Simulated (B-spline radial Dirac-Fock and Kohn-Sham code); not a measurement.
## X-ray form factors of hassium in several charge states

Method: Dirac-Fock densities. Computed with a radial B-spline solver.

Configurations: Hs¹⁰³⁺ [He] 2s2 2p1; Hs¹⁰⁴⁺ [He] 2s2; Hs¹⁰⁶⁺ 1s2; Hs¹⁰⁷⁺ 1s1. The first column is f₀ of Hs¹⁰³⁺, the others are differences from it.

```
s (Å⁻¹)  Hs¹⁰³⁺  Δ Hs¹⁰⁴⁺  Δ Hs¹⁰⁶⁺  Δ Hs¹⁰⁷⁺
      0   5.000    -1.000    -3.000    -4.000
    0.1   5.000    -1.000    -3.000    -4.000
    0.2   4.998    -0.999    -2.998    -3.998
    0.3   4.996    -0.999    -2.996    -3.996
    0.4   4.992    -0.998    -2.992    -3.992
    0.5   4.988    -0.996    -2.988    -3.988
    0.7   4.976    -0.992    -2.977    -3.976
    0.9   4.960    -0.988    -2.962    -3.961
    1.1   4.941    -0.982    -2.944    -3.942
    1.4   4.905    -0.970    -2.909    -3.907
```
